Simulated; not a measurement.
Species: the radon ion Rn3+. Configuration: [Hg] 6p3. All-electron calculation, Dirac Kohn-Sham, Slater X-alpha with alpha = 0.868, spin-unpolarised, spherical densities, finite nucleus; open shells fill j = l - 1/2 first; Fermi nuclear charge, rms radius 5.6915 fm. Program: a radial shooting solver on a logarithmic mesh with Libxc functionals.

X-ray form factor f0, the Fourier transform of the density (f0(0) = 83):

sin(theta)/lambda (1/angstrom)  f0 (electrons)
0.05                                    82.167
0.1                                     79.849
0.15                                    76.496
0.2                                     72.623
0.25                                    68.643
0.3                                     64.802
0.4                                     57.867
0.5                                     51.921
0.6                                     46.826
0.8                                     38.716
1                                       32.545
1.25                                    26.471
1.5                                     21.819
2                                       16.211

Time and hardware: the calculation behind this took 0.21 s of wall time on one thread (processor not recorded).
